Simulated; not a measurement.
`NC(N)(F)F` + `O[SiH3]` → `NC(F)(F)O[SiH3]` + NH₃  (substitution at a C–N bond)

Computed with an electronic-structure code on PBE0-D4/def2-TZVP structures; ΔE is electronic, products minus reactants. CCSD(T)/CBS is the MP2 limit (def2-TZVPP, def2-QZVPP) plus CCSD(T) − MP2 in def2-TZVPP, frozen cores. This one scheme is used for every species. DFT in def2-TZVPP. One conformer a species, not always the lowest.

Task: Is it downhill or uphill in electronic energy at CCSD(T)/CBS, and by how much? (Estimate.)

Result: Computed: Uphill: ΔE = +8.7 kJ/mol.

Task: What do these levels give: PBE-D4, r2SCAN-D4, ωB97M-V, B2PLYP, PBE, r2SCAN, PBE0, MP2/def2-TZVPP, CCSD(T)/def2-TZVPP, HF/def2-QZVPP, MP2/def2-QZVPP, HF/CBS(def2)? (Estimate.)

Result: the program gave: PBE-D4 9.8, r2SCAN-D4 7.2, ωB97M-V 7.5, B2PLYP 10.4, PBE 12.5, r2SCAN 8.1, PBE0 12.2, MP2/def2-TZVPP 10.9, CCSD(T)/def2-TZVPP 8.1, HF/def2-QZVPP 6.0, MP2/def2-QZVPP 11.0, HF/CBS(def2) 5.9 kJ/mol.

Largest T1 diagnostic among the species: 0.012.

The D4 term adds −4.3 kJ/mol with B3LYP and −2.6 kJ/mol with PBE0; it sums over pairs of atoms, weighted by their polarisabilities, and B3LYP, whose exchange is more repulsive, gets the larger term.

B3LYP here is the variant with VWN-RPA as its local correlation; programs differ in this.

Wall times of runs on species here (4 to 11 atoms): PBE-D4/def2-TZVPP single point (4 runs), 1.1 s each; CCSD(T)/def2-TZVPP single point (4 runs), 1.6 to 93 s each. They ran on 2 to 4 threads of various AMD EPYC processors (where recorded). Some hosts were shared with other jobs. The program was a development build.
